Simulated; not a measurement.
Reactions of CH5F3Si2, SMILES `F[SiH2]C[SiH](F)F`.

Isolated molecules relaxed with PBE0-D4/def2-TZVP; ΔE leaves out vibrations. CCSD(T)/CBS adds triple-zeta CCSD(T) − MP2 to the extrapolated MP2 energy (def2 sets, frozen cores). This one scheme is used for every species. Functionals use def2-TZVPP. Triplets are unrestricted, without spin–orbit coupling. Elements past krypton have def2 core potentials. For Ge, Sn outer-core shells are correlated without core-valence functions, which leaves a few kJ/mol of doubt a bond. Scalar relativity is left out up to krypton. One conformer a species, not always the lowest.

```csv
reaction,CCSD(T)/CBS(def2) (kcal/mol)
`F[SiH2]C[SiH](F)F` → `[CH2]` (triplet) + `F[SiH2][SiH](F)F`,126.5
`F[SiH2]C[SiH](F)F` + `B[SiH2]N` → `B[SiH2]N[SiH2]F` + `C[SiH](F)F`,-16.1
`F[SiH2]C[SiH](F)F` → `F[Si]F` + `C[SiH2]F`,38.2
`F[SiH2]C[SiH](F)F` + H₂ → `C[SiH](F)F` + `F[SiH3]`,?
`F[SiH2]C[SiH](F)F` + `[SiH3]N[SiH3]` → `F[SiH2]N([SiH3])[SiH3]` + `C[SiH](F)F`,-17.2
`F[SiH2]C[SiH](F)F` + HCl → `F[SiH](F)Cl` + `C[SiH2]F`,?
`F[SiH2]C[SiH](F)F` + `C=[CH][SnH2][F]` → `C=C[SiH](F)F` + `F[SiH2][CH2][SnH2][F]`,?
`F[SiH2]C[SiH](F)F` + `O[SiH](O)C[SiH2]F` → `O[SiH](O)C[SiH](F)F` + `F[SiH2]C[SiH2]F`,1.0
`F[SiH2]C[SiH](F)F` + `S[SiH2]Cl` → `F[SiH](F)S[SiH2]Cl` + `C[SiH2]F`,-12.0
`F[SiH2]C[SiH](F)F` + `[SH][GeH3]` → `F[SiH](F)[S][GeH3]` + `C[SiH2]F`,-13.7
```

Task: Fill in the missing values. (An estimate is asked.)

Result: Computed: `F[SiH2]C[SiH](F)F` + H₂ → `C[SiH](F)F` + `F[SiH3]`: -2.0 kcal/mol; `F[SiH2]C[SiH](F)F` + HCl → `F[SiH](F)Cl` + `C[SiH2]F`: -21.0 kcal/mol; `F[SiH2]C[SiH](F)F` + `C=[CH][SnH2][F]` → `C=C[SiH](F)F` + `F[SiH2][CH2][SnH2][F]`: -1.8 kcal/mol.

Largest T1 diagnostic: 0.015, for `F[Si]F`.

Wall-clock times of runs on species here (2 to 13 atoms): PBE0-D4/def2-TZVPP single point (24 runs), 0.05 to 16 s each on 2 to 4 threads, plus one NVIDIA H100 GPU for 2 of the runs; PBE0-D4/def2-TZVP vibrational analysis (20 runs), 0.15 s to 3.6 min each on 2 to 4 threads. They ran on various AMD EPYC, Arm Neoverse and Intel Xeon processors (where recorded). Some hosts and some GPUs were shared with other jobs. The program was a development build.
